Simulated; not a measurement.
All-electron atom: the ytterbium ion Yb64+ in [He] 2s2 2p2. Calculated with a radial shooting solver on a logarithmic mesh with Libxc functionals: scalar-relativistic Kohn-Sham, PBE, spin-polarised, spherical densities, finite nucleus; open shells are filled with parallel spins first (spin-orbit coupling, left out, can overturn this in heavy ions); Fermi nuclear charge, rms radius 5.3108 fm.

Local quantities along the radius. ELF = 1/(1 + alpha^2) is the electron localisation function; alpha = (tau - tau_W)/tau_unif compares the Pauli kinetic energy density with that of the uniform gas (summed over spins); s = |grad rho|/(2 (3 pi^2)^(1/3) rho^(4/3)) is the reduced gradient. tau is taken from the large components.

r (bohr)	ELF	alpha	s
0.0008699	1.000	0.006933	0.9388
0.0009499	1.000	0.006997	0.8956
0.001046	1.000	0.007087	0.8526
0.001151	1.000	0.007200	0.8135
0.001267	1.000	0.007339	0.7782
0.001395	1.000	0.007507	0.7464
0.001523	1.000	0.007690	0.7201
0.001676	1.000	0.007925	0.6944
0.001845	1.000	0.008203	0.6716
0.002031	1.000	0.008531	0.6515
0.002236	1.000	0.008918	0.6341
0.002442	1.000	0.009333	0.6203
0.002688	1.000	0.009864	0.6075
0.002958	1.000	0.01049	0.5970
0.003256	1.000	0.01124	0.5887
0.003556	1.000	0.01205	0.5831
0.003914	1.000	0.01310	0.5791
0.004309	1.000	0.01437	0.5773
0.004743	1.000	0.01591	0.5777
0.005221	1.000	0.01781	0.5804
0.005701	1.000	0.01995	0.5850
0.006275	0.999	0.02284	0.5925
0.006908	0.999	0.02650	0.6026
0.007604	0.999	0.03120	0.6157
0.00837	0.999	0.03731	0.6320
0.00914	0.998	0.04464	0.6500
0.01006	0.997	0.05524	0.6733
0.01107	0.995	0.06973	0.7007
0.01219	0.992	0.08988	0.7326
0.01342	0.986	0.1184	0.7693
0.01465	0.976	0.1555	0.8070
0.01613	0.956	0.2137	0.8522
0.01775	0.918	0.2995	0.9002
0.01954	0.846	0.4263	0.9477
0.02151	0.728	0.6106	0.9887
0.02349	0.584	0.8434	1.012
0.02586	0.423	1.168	1.010
0.02846	0.299	1.531	0.9635
0.03133	0.228	1.839	0.8662
0.03449	0.205	1.971	0.7293
0.03766	0.221	1.876	0.5966
0.04146	0.285	1.583	0.4793
0.04563	0.401	1.221	0.4133
0.05023	0.552	0.9013	0.4006
0.05529	0.692	0.6677	0.4309
0.06038	0.784	0.5243	0.4868
0.06646	0.847	0.4255	0.5713
0.07316	0.881	0.3683	0.6782
0.08053	0.896	0.3399	0.8101
0.08794	0.900	0.3334	0.9588
0.0968	0.893	0.3454	1.162
0.1066	0.874	0.3789	1.426
0.1173	0.838	0.4402	1.778
0.1291	0.773	0.5425	2.259
0.141	0.675	0.6939	2.871
0.1552	0.517	0.9668	3.824
0.1708	0.323	1.446	5.247
0.188	0.155	2.337	7.445
0.207	0.056	4.106	10.96
0.226	0.018	7.455	16.22
0.2488	0.004	15.71	25.97
0.2739	0.001	36.89	43.74

On this mesh the ELF has minima near r = 0.034 bohr, which separate the shells, and maxima near 0.088 (0.90).

Run time: the calculation behind this took 0.09 s of wall time on one thread of Arm Neoverse N1. The host was shared with other jobs.
